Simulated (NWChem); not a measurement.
System: GaNH3Cl3; SMILES of its parts N.[Cl][Ga]([Cl])[Cl]

Here is an NWChem input.

```
start job
memory heap 200 mb stack 900 mb global 1100 mb
geometry units angstroms noautoz
  Ga     0.000000     0.000000    -0.041673
  Cl     0.168644    -2.122153     0.345484
  Cl    -1.922161     0.915026     0.345484
  Cl     1.753517     1.207127     0.345484
  N      0.000000     0.000000    -2.111742
  H      0.790112     0.543992    -2.463691
  H     -0.866167     0.412261    -2.463691
  H      0.076055    -0.956254    -2.463691
end
basis spherical
  * library def2-svp
end
dft
  xc b3lyp
  iterations 200
end
task dft gradient
```

Output (shortened):

```
             Northwest Computational Chemistry Package (NWChem) 7.3.0
             --------------------------------------------------------

 C3  symmetry detected

                             Geometry "geometry" -> ""
                             -------------------------

 Output coordinates in angstroms (scale by  1.889725989 to convert to a.u.)

  No.       Tag          Charge          X              Y              Z
 ---- ---------------- ---------- -------------- -------------- --------------
    1 Ga                  31.0000     0.00000000     0.00000000     0.02186446
    2 Cl                  17.0000    -2.02127481     0.66814957     0.40902146
    3 Cl                  17.0000     1.58927190     1.41640055     0.40902146
    4 Cl                  17.0000     0.43200291    -2.08455012     0.40902146
    5 N                    7.0000    -0.00000000     0.00000000    -2.04820454
    6 H                    1.0000     0.19472524    -0.93930133    -2.40015354
    7 H                    1.0000     0.71609620     0.63828767    -2.40015354
    8 H                    1.0000    -0.91082144     0.30101366    -2.40015354

 Effective nuclear repulsion energy (a.u.)     678.0146077226

      Symmetry information
      --------------------

 Group name             C3
 Group number              5
 Group order               3
 No. of unique centers     4

                                 NWChem DFT Module
                                 -----------------

 Summary of "ao basis" -> "ao basis" (spherical)
 ------------------------------------------------------------------------------
       Tag                 Description            Shells   Functions and Types
 ---------------- ------------------------------  ------  ---------------------
 Ga                         def2-svp                12       32   5s4p3d
 Cl                         def2-svp                 8       18   4s3p1d
 N                          def2-svp                 6       14   3s2p1d
 H                          def2-svp                 3        5   2s1p

      Symmetry analysis of basis
      --------------------------

        a          41
        e+         37
        e-         37

  Rotation of axis

            General Information
            -------------------
          SCF calculation type: DFT
          Wavefunction type:  closed shell.
          No. of atoms     :     8
          No. of electrons :    92
           Alpha electrons :    46
            Beta electrons :    46
          Charge           :     0
          Spin multiplicity:     1
          Use of symmetry is: on ; symmetry adaption is: on
          Maximum number of iterations: 200
          AO basis - number of functions:   115
                     number of shells:    51
          Convergence on energy requested:  1.00D-06
          Convergence on density requested:  1.00D-05
          Convergence on gradient requested:  5.00D-04

              XC Information
              --------------
                         B3LYP Method XC Potential
                     Hartree-Fock (Exact) Exchange  0.200
                        Slater Exchange Functional  0.800 local
                    Becke 1988 Exchange Functional  0.720 non-local
              Lee-Yang-Parr Correlation Functional  0.810
                  VWN I RPA Correlation Functional  0.190 local

             Grid Information
             ----------------
          Grid used for XC integration:  medium
          Radial quadrature: Mura-Knowles
          Angular quadrature: Lebedev.
          Tag              B.-S. Rad. Rad. Pts. Rad. Cut. Ang. Pts.
          ---              ---------- --------- --------- ---------
          Ga                  1.30      112           8.0       590
          Cl                  1.00       88          11.0       590
          N                   0.65       49           8.0       434
          H                   0.35       45          10.0       434
          Grid pruning is: on
          Number of quadrature shells:   294
          Spatial weights used:  Erf1

      Superposition of Atomic Density Guess
      -------------------------------------

 Sum of atomic energies:       -3356.68843727

      Non-variational initial energy
      ------------------------------

 Total energy =   -3357.905759
 1-e energy   =   -6018.192141
 2-e energy   =    1982.271774
 HOMO         =      -0.415019
 LUMO         =       0.014108

      Symmetry analysis of molecular orbitals - initial
      -------------------------------------------------

  Numbering of irreducible representations:

     1 a           2 e+          3 e-

  Orbital symmetries:

[...]

                         DFT ENERGY GRADIENTS

    atom               coordinates                        gradient
                 x          y          z           x          y          z
   1 Ga      0.000000   0.000000   0.041318    0.000000   0.000000  -0.001130
   2 Cl     -3.819656   1.262620   0.772938    0.004922  -0.001631  -0.001116
   3 Cl      3.003288   2.676609   0.772938   -0.003874  -0.003447  -0.001116
   4 Cl      0.816367  -3.939229   0.772938   -0.001048   0.005078  -0.001116
   5 N      -0.000000   0.000000  -3.870545    0.000000   0.000000   0.002302
   6 H       0.367977  -1.775022  -4.535633   -0.000290   0.001417   0.000725
   7 H       1.353226   1.206189  -4.535633   -0.001082  -0.000960   0.000725
   8 H      -1.721203   0.568833  -4.535633    0.001372  -0.000457   0.000725
```

Level: B3LYP/def2-SVP. The geometry was optimised at PBE0/def2-SVP. B3LYP is NWChem's, with the RPA form of VWN correlation.
